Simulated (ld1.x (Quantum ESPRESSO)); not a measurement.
**PBEsol ultrasoft dataset for Al (Z = 13), non-relativistic all-electron reference.**

ld1.x (Quantum ESPRESSO) 7.5 input, shortened:

```
&input
   title='Al', zed=13., rel=0, dft='PBESOL', iswitch=3,
   config='[Ne] 3s2 3p0'
 /
 &inputp
   pseudotype=3, tm=.true., lloc=-1, rcloc=1.10,
   nlcc=.true., new_core_ps=.true., rcore=1.25,
   which_augfun='PSQ', rmatch_augfun=1.00
 /
4
3S  1  0   2.00   0.00  1.20  1.45  0.0
3S  1  0   0.00  -0.65  1.20  1.45  0.0
3P  2  1   0.00   0.00  1.80  2.25  0.0
3P  2  1   0.00  -0.10  1.80  2.25  0.0
 &test
   configts(1)='3s2 3p0'
 /
```

All-electron outer shells of the reference configuration (PBEsol, non-relativistic, ld1.x):

```tsv
shell	level (eV)	outermost node (bohr)	outermost maximum (bohr)
3s	-14.75	0.80	2.03
3p	-9.04	0.81	2.39
```

(1) Does this generation succeed?

Results:

(1) No. ld1.x (Quantum ESPRESSO) 7.5 stopped with "run_pseudo: Errors in PS-KS equation": the pseudo-atom solver did not find the valence states with the expected number of nodes, which is the usual sign of a ghost state. Before that it printed "Warning: n=1, l=0 expected 0 nodes, found 1".

The run behind this lasted 0.26 s of wall time on one thread (processor not recorded).
